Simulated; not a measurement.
Reactions of C₂H₃BOS, SMILES `BC(=O)C=S`.

Computed with an electronic-structure code on PBE0-D4/def2-TZVP structures; ΔE is electronic, products minus reactants. CCSD(T)/CBS adds triple-zeta CCSD(T) − MP2 to the extrapolated MP2 energy (def2 sets, frozen cores). This one scheme is used for every species, atoms too. DFT in def2-TZVPP. Open shells (•) are unrestricted, without spin–orbit coupling. Spin–orbit coupling would lower the free atoms: a little for B, C, O, S. One conformer a species, not always the lowest. Close contacts that the SMILES don't draw, and that count in the energies: O···B 1.72 Å in `BC(=O)C=S`; O···B 1.68 Å in `BC(N)=O`; Cl···B 2.37 Å in `BC(=O)CCl`.

| reaction | r2SCAN-D4 (kJ/mol) | ωB97X-V (kJ/mol) | CCSD(T)/CBS(def2) (kJ/mol) |
| --- | --- | --- | --- |
| `BC(=O)C=S` → B• + 2 C• + 3 H• + O• + S• | 3185 | 3150 | 3128 |
| `BC(=O)C=S` + `CCN` → `CCNC=S` + `BC=O` | -65 | -63 | -55 |
| `BC(=O)C=S` + NH₃ → `BC(N)=O` + `C=S` | -73 | -81 | -69 |
| `BC(=O)C=S` + `CCl` → `BC(=O)CCl` + `C=S` | 0 | -9 | -9 |

Largest T1 diagnostic: 0.021, for `BC=O`.

Wall-clock times of runs on species here: PBE0-D4/def2-TZVP vibrational analysis (8 runs), 7.5 s to 2.4 min each. They ran on 2 threads of various AMD EPYC and Arm Neoverse processors (where recorded). Some shared hosts; development build.
